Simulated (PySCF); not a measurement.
Löwdin shares of the frontier orbitals

Compound: CH4BrClGaN.
Z-matrix (Å and degrees, PBE0-D3(BJ)/def2-SVP geometry), rows numbered from 1:
```
C 
N   1  1.4429
Ga  2  1.7934  1  126.68
Cl  3  2.1332  2  120.72  1   176.42
Br  3  2.2694  2  119.78  1    -3.00
H   1  1.1045  2  112.08  3  -121.96
H   1  1.1049  2  112.58  3   116.37
H   1  1.1004  2  110.00  3    -2.96
H   2  1.0138  1  115.00  3  -179.77
```

Computed with TDDFT CAM-B3LYP/def2-SVPD, vertical, gas phase, core orbitals frozen in the response (PySCF 2.14.0, density-fitted response routines). Relativistic effects, spin–orbit coupling among them, are left out although an element past zinc is present.

Frontier orbitals with the atoms that hold most of them (Löwdin shares over 4%, at most four atoms; ? is withheld):

| orbital | ε (eV) | atoms |
| --- | --- | --- |
| HOMO-3 | -10.58 | Cl4 66%, Br5 15%, Ga3 10%, N2 6% |
| HOMO-2 | -10.17 | Br5 77%, Cl4 12%, Ga3 9% |
| HOMO-1 | -9.97 | ? |
| HOMO | -8.78 | ? |
| LUMO | -0.47 | Ga3 49%, Br5 21%, Cl4 17%, N2 8% |
| LUMO+1 | 0.28 | Ga3 48%, Br5 20%, Cl4 16%, N2 13% |
| LUMO+2 | 1.06 | Ga3 39%, Br5 12%, Cl4 12%, C1 11% |

Question: Which atoms hold the HOMO-1, and with what shares?

Answer: Br5 (bonded to Ga) 83%; Cl4 (bonded to Ga) 9%; Ga3 (bonded to Br, Cl and N) 6%.

Question: Which atoms hold the HOMO, and with what shares?

Answer: N2 (bonded to C, Ga and H) 57%; C1 (bonded to N and 3 H) 13%; Ga3 (bonded to Br, Cl and N) 8%; H7 (bonded to C) 5%.

Question: How does S1 compare with the orbital gap of 8.31 eV?

Answer: S1 is at 5.11 eV (f = 0.0045), 3.20 eV below the gap, made of HOMO→LUMO (94%). Without the coupling terms of the response equations the lowest excitation would equal the gap.

Question: One configuration dominates each of S1, S2, S3, S4 and S6. Which, and how do the shares of the two leading atoms of either orbital change from the occupied to the empty one?

Answer: 
- S1 (5.11 eV, f 0.0045), HOMO→LUMO (94%): N2 57% → 8%, C1 13% → at most 7%, Ga3 8% → 49%, Br5 at most 6% → 21%
- S2 (6.06 eV, f 0.062), HOMO→LUMO+1 (76%): N2 57% → 13%, C1 13% → at most 3%, Ga3 8% → 48%, Br5 at most 6% → 20%
- S3 (6.21 eV, f 0.084), HOMO-1→LUMO (75%): Br5 83% → 21%, Cl4 9% → 17%, Ga3 6% → 49%
- S4 (6.32 eV, f 0.014), HOMO-2→LUMO (89%): Br5 77% → 21%, Cl4 12% → 17%, Ga3 9% → 49%
- S6 (6.83 eV, f 0.0001), HOMO-1→LUMO+1 (98%): Br5 83% → 20%, Cl4 9% → 16%, Ga3 6% → 48%

Löwdin shares depend on the basis, the more so with diffuse functions.

One conformer stands for the species.

Time and hardware: the TDDFT CAM-B3LYP/def2-SVPD run behind this (9 atoms in its input) took 1.7 min (wall time) on one thread (processor not recorded).
